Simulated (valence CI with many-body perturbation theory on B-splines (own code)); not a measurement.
No69+: what each term of the Hamiltonian does

Calculated by valence CI with perturbative core correlation (CI+MBPT): five valence electrons over a frozen Dirac-Fock core [Ar] 3d10, radial functions for each j: 9 s, 9 p, 8 d, 6 f, 3 g, 1 h, with the one-electron correlation potential Σ1, the two-electron term Σ2, the three-electron term Σ3, Breit, model QED; selected CI, second order for the rest (own B-spline code, finite nucleus).

No measured spectrum was set against this ion. As an estimate, large intervals hold to a few tenths of a per cent, small ones and those within an open d or f shell to about a per cent. Among the levels kept, up to 550 cm⁻¹ of a level comes from second order outside the variational space, and about a tenth of that is noise between levels of different J, which matters for small intervals.

Each rung adds one term. CI alone is the Dirac-Coulomb CI over the frozen core; QED comes last and gives the full result, which names the levels. Energies are above (4s^2 4p1/2^2 4p3/2) J=3/2 on the same rung, in × 10³ cm⁻¹.

Levels are named by their leading jj configuration (3d3/2^4 stands for four electrons in 3d with j = 3/2), which in mixed levels can hold well under half, so a name can repeat and another be missing. Letters in brackets count levels of one name in rising energy.

| Level | CI alone | + Σ1 | + Σ2 | + Σ3 | + Breit | Full |
| --- | --- | --- | --- | --- | --- | --- |
| (4s^2 4p1/2^2 4d3/2) J=3/2 | 2105.3 | 2101.9 | 2099.3 | 2099.5 | 2096.4 | 2086.4 |
| (4s^2 4p1/2^2 4d5/2) J=5/2 | 3079.7 | 3078.3 | 3071.3 | 3071.4 | 3053.6 | 3045.5 |
| (4s^2 4p1/2 4p3/2^2) J=3/2 | 4390.0 | 4395.4 | 4400.4 | 4400.7 | 4353.2 | 4354.3 |
| (4s^2 4p1/2 4p3/2^2) J=5/2 | 4456.4 | 4461.7 | 4466.0 | 4466.1 | 4417.1 | 4418.2 |
| (4s^2 4p1/2 4p3/2^2) J=1/2 | 4545.1 | 4550.4 | 4553.8 | 4553.6 | 4506.8 | 4507.9 |
| (4s^2 4p1/2^2 4f5/2) J=5/2 | 5348.3 | 5346.2 | 5339.0 | 5337.0 | 5312.6 | 5302.3 |
| (4s^2 4p1/2^2 4f7/2) J=7/2 | 5654.5 | 5653.8 | 5646.9 | 5644.7 | 5610.9 | 5601.4 |
| (4s 4p1/2^2 4p3/2^2) J=5/2 | 5861.7 | 5865.1 | 5868.7 | 5869.5 | 5851.9 | 5818.6 |
| (4s 4p1/2^2 4p3/2^2) J=1/2 | 6059.8 | 6063.1 | 6063.3 | 6063.6 | 6047.1 | 6014.5 |
| (4s 4p1/2^2 4p3/2^2) J=3/2 | 6077.5 | 6080.9 | 6078.7 | 6079.1 | 6060.0 | 6028.7 |
| (4s^2 4p1/2 4p3/2 4d3/2) J=5/2 [a] | 6480.5 | 6482.5 | 6485.2 | 6485.8 | 6433.3 | 6424.3 |
| (4s^2 4p1/2 4p3/2 4d3/2) J=3/2 [a] | 6493.2 | 6495.2 | 6497.0 | 6497.6 | 6446.4 | 6437.1 |
| (4s^2 4p1/2 4p3/2 4d3/2) J=1/2 [a] | 6491.5 | 6493.5 | 6495.9 | 6496.5 | 6446.2 | 6437.1 |
| (4s^2 4p1/2 4p3/2 4d3/2) J=7/2 | 6553.5 | 6555.5 | 6557.8 | 6558.1 | 6503.8 | 6494.9 |
| (4s^2 4p1/2 4p3/2 4d3/2) J=5/2 [b] | 6750.6 | 6752.7 | 6746.1 | 6746.0 | 6694.1 | 6684.9 |
| (4s^2 4p1/2 4p3/2 4d3/2) J=3/2 [b] | 6784.5 | 6786.7 | 6776.7 | 6776.6 | 6727.7 | 6716.6 |
| (4s^2 4p1/2 4p3/2 4d3/2) J=1/2 [b] | 6790.9 | 6793.0 | 6784.7 | 6784.6 | 6735.2 | 6725.2 |
| (4s^2 4p1/2 4p3/2 4d5/2) J=7/2 [a] | 7349.1 | 7353.1 | 7355.4 | 7356.2 | 7290.8 | 7283.8 |
| (4s^2 4p1/2 4p3/2 4d5/2) J=9/2 | 7428.5 | 7432.5 | 7434.4 | 7434.8 | 7366.6 | 7359.6 |
| (4s^2 4p1/2 4p3/2 4d5/2) J=3/2 [a] | 7444.3 | 7448.2 | 7447.0 | 7447.5 | 7382.7 | 7375.5 |
| (4s^2 4p1/2 4p3/2 4d5/2) J=5/2 [a] | 7470.2 | 7474.2 | 7473.2 | 7473.6 | 7407.2 | 7400.1 |
| (4s^2 4p1/2 4p3/2 4d5/2) J=5/2 [b] | 7591.4 | 7595.3 | 7587.8 | 7587.7 | 7523.1 | 7515.7 |
| (4s^2 4p1/2 4p3/2 4d5/2) J=7/2 [b] | 7614.7 | 7618.6 | 7612.9 | 7612.7 | 7545.4 | 7538.3 |
| (4s^2 4p1/2 4p3/2 4d5/2) J=3/2 [b] | 7643.3 | 7647.2 | 7643.2 | 7642.8 | 7578.3 | 7571.2 |
| (4s^2 4p1/2 4p3/2 4d5/2) J=1/2 | 7659.6 | 7663.6 | 7657.9 | 7657.5 | 7594.3 | 7587.0 |
| (4s 4p1/2^2 4p3/2 4d3/2) J=5/2 [a] | 7939.8 | 7939.9 | 7942.1 | 7943.1 | 7923.1 | 7879.4 |
| (4s 4p1/2^2 4p3/2 4d3/2) J=3/2 [a] | 7946.5 | 7946.6 | 7948.0 | 7949.0 | 7930.1 | 7886.4 |
| (4s 4p1/2^2 4p3/2 4d3/2) J=1/2 [a] | 7949.8 | 7949.9 | 7951.7 | 7952.8 | 7935.1 | 7891.3 |
| (4s 4p1/2^2 4p3/2 4d3/2) J=7/2 | 8012.7 | 8012.8 | 8014.5 | 8015.2 | 7993.6 | 7949.8 |
| (4s 4p1/2^2 4p3/2 4d3/2) J=3/2 [b] | 8132.6 | 8132.6 | 8129.8 | 8130.5 | 8109.6 | 8067.1 |
| (4s 4p1/2^2 4p3/2 4d3/2) J=5/2 [b] | 8196.5 | 8196.5 | 8191.2 | 8191.6 | 8170.7 | 8127.8 |

How does the ionisation energy move along the ladder, and which term matters most?

CI alone 5117.0, + Σ1 5118.7, + Σ2 5119.4, + Σ3 5118.9, + Breit 5113.9, + QED 5113.0 eV. The largest step is Breit, -5.0 eV. NIST lists 5110 ± 50 eV (theoretical).

The calculation behind this took 7 min (wall time) on one thread of Arm Neoverse N1. The host was shared, so the time is rough.
